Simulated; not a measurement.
The HOMO–LUMO gap down a group: B to Ga

Gas-phase molecules, one atom swapped for its congeners: C3H10BN `BNC(C)C`; C3H10AlN `CC(C)[NH][AlH2]`; C3H10GaN `CC(C)[NH][GaH2]`. All are singlets with charge 0.

Shapes, held fixed at every level: PBE0-D4/def2-TZVP. Flexible molecules stand in one conformer, not always the lowest. Programs: an electronic-structure code. Values in eV.

(1) How should the HOMO–LUMO gap change along the series?

Results:

(1) At wB97X-V/def2-TZVPP the HOMO–LUMO gap falls at every step, from 12.56 to 10.27 eV. Every level shows the same order. Relativity is left out for Ga. Orbital gaps aren't excitation energies, and the LUMO depends on the basis.

| level | C3H10BN | C3H10AlN | C3H10GaN |
| --- | --- | --- | --- |
| SPW92/def2-TZVPP | 5.85 | 4.20 | 4.00 |
| PBE-D4/def2-TZVPP | 5.90 | 4.24 | 4.06 |
| B3LYP-D4/def2-TZVPP | 7.63 | 5.80 | 5.56 |
| BHLYP-D4/def2-TZVPP | 10.17 | 8.15 | 7.89 |
| r2SCAN0-D4/def2-TZVPP | 8.48 | 6.59 | 6.33 |
| wB97M-V/def2-TZVPP | 12.21 | 10.14 | 9.98 |
| wB97X-V/def2-TZVPP | 12.56 | 10.48 | 10.27 |

Timing: 21 timed runs behind this (inputs of 15 atoms) needed 1.2 to 16 s of wall time each (median 4.7 s), on 4 threads of various Arm Neoverse and Intel Xeon processors. The hosts were shared with other jobs. The program was a development build.
